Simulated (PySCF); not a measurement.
The aim was a calculation of ClO, charge +1, triplet, at a GFN2-xTB geometry (a state made from the parent by changing its charge; the spin is typed, not shown lowest) with SVWN5/aug-cc-pVDZ (PySCF).

PySCF was given this input:
```python
from pyscf import gto, scf, dft

mol = gto.Mole()
mol.atom = '''
    Cl   -0.00000000   -0.00000000   -0.46314092
    O     0.00000000    0.00000000    0.98417445
'''
mol.basis = 'aug-cc-ppvdz'
mol.charge = 1
mol.spin = 2
mol.verbose = 3
mol.build()

mf = dft.UKS(mol)
mf.xc = 'lda,vwn'
mf.kernel()
```

It wrote (shortened):

```
Traceback (most recent call last):
  File "site-packages/pyscf/gto/basis/__init__.py", line 695, in load
  File "site-packages/basis_set_exchange/api.py", line 213, in get_basis
  File "site-packages/basis_set_exchange/api.py", line 84, in _get_basis_metadata
KeyError: 'Basis set aug-cc-ppvdz does not exist'

During handling of the above exception, another exception occurred:

Traceback (most recent call last):
  File "input.py", line 12, in <module>
  File "site-packages/pyscf/gto/mole.py", line 2563, in build
  File "site-packages/pyscf/gto/mole.py", line 458, in format_basis
  File "site-packages/pyscf/gto/mole.py", line 493, in converter
  File "site-packages/pyscf/gto/mole.py", line 486, in load
  File "site-packages/pyscf/gto/basis/__init__.py", line 698, in load
pyscf.lib.exceptions.BasisNotFoundError: aug-cc-ppvdz
```

Task: Diagnose this run.

Result: The basis name is misspelt as aug-cc-ppvdz. The run stops with an error: `pyscf.lib.exceptions.BasisNotFoundError: aug-cc-ppvdz`. Mend: type aug-cc-pVDZ.
```diff
 '''
-mol.basis = 'aug-cc-ppvdz'
+mol.basis = 'aug-cc-pvdz'
 mol.charge = 1
```
The mended run converges to -532.89864 Eh.
